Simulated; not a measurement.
Reactions of C₃H₆GeS, SMILES `[GeH3][CH]=C1CS1`.

Program: an electronic-structure code. Geometries: PBE0-D4/def2-TZVP. ΔE: electronic, gas phase. CCSD(T)/CBS is the MP2 limit (def2-TZVPP, def2-QZVPP) plus CCSD(T) − MP2 in def2-TZVPP, frozen cores. This one scheme is used for every species. Double bonds are as drawn, so ΔE can hold a change between cis and trans. DFT in def2-TZVPP. def2 core potentials past Kr. For Ge, Te outer-core shells are correlated without core-valence functions, which leaves a few kJ/mol of doubt a bond. Scalar relativity is left out up to krypton. Each species was taken in one conformer, which may not be the lowest.

| reaction | HF/CBS(def2) (kJ/mol) | MP2/CBS(def2) (kJ/mol) | PBE-D4 (kJ/mol) |
| --- | --- | --- | --- |
| `[GeH3]/[CH]=C1\CS1` + `CN[SiH3]` → `C[N]([SiH3])[GeH3]` + `C=C1CS1` | -15 | -12 | -7 |
| `[GeH3]/[CH]=C1\CS1` + `O[SiH3]` → `[SiH3][O][GeH3]` + `C=C1CS1` | -64 | -34 | -32 |
| `[GeH3]/[CH]=C1\CS1` + `OC[TeH]` → `OC[Te][GeH3]` + `C=C1CS1` | -71 | -71 | -70 |
| `[GeH3]/[CH]=C1\CS1` + `FCCCl` → `F[CH]([GeH3])CCl` + `C=C1CS1` | 36 | 32 | 23 |
| `[GeH3]/[CH]=C1\CS1` → `C1=[CH][GeH2][S]C1` | -185 | -174 | -157 |
| `[GeH3]/[CH]=C1\CS1` + H–F → `F/C=C1\CS1` + GeH₄ | 63 | 112 | 74 |
| `[GeH3]/[CH]=C1\CS1` → `C=C1CS1` + `[GeH2]` | 131 | 187 | 163 |
| `[GeH3]/[CH]=C1\CS1` + `C=C[SiH2]S` → `C=C[SiH2][S][GeH3]` + `C=C1CS1` | -54 | -56 | -57 |
| `[GeH3]/[CH]=C1\CS1` → `CC#C[S][GeH3]` | -61 | -31 | -16 |
| `[GeH3]/[CH]=C1\CS1` + `CN[SiH2]F` → `C[N]([GeH3])[SiH2]F` + `C=C1CS1` | -14 | -10 | -6 |

Problem. Give the CCSD(T)/CBS values in the same order. (Best estimate.)

Solution. The program gave: -13, -37, -67, 28, -177, 95, 167, -55, -29, -11 kJ/mol.

Largest T1 diagnostic: 0.013, for `F/C=C1\CS1`.

Wall times of runs on species here (2 to 13 atoms): PBE-D4/def2-TZVPP single point (20 runs), 0.2 to 18 s each on 2 to 4 threads, plus one NVIDIA H100 GPU for 2 of the runs; PBE0-D4/def2-TZVP vibrational analysis (15 runs), 1.2 s to 9.5 min each on 2 to 4 threads, plus one NVIDIA H100 GPU for 2 of the runs. They ran on various AMD EPYC, Arm Neoverse and Intel Xeon processors (where recorded). Some hosts and some GPUs were shared, so the times are rough. The program was a development build.
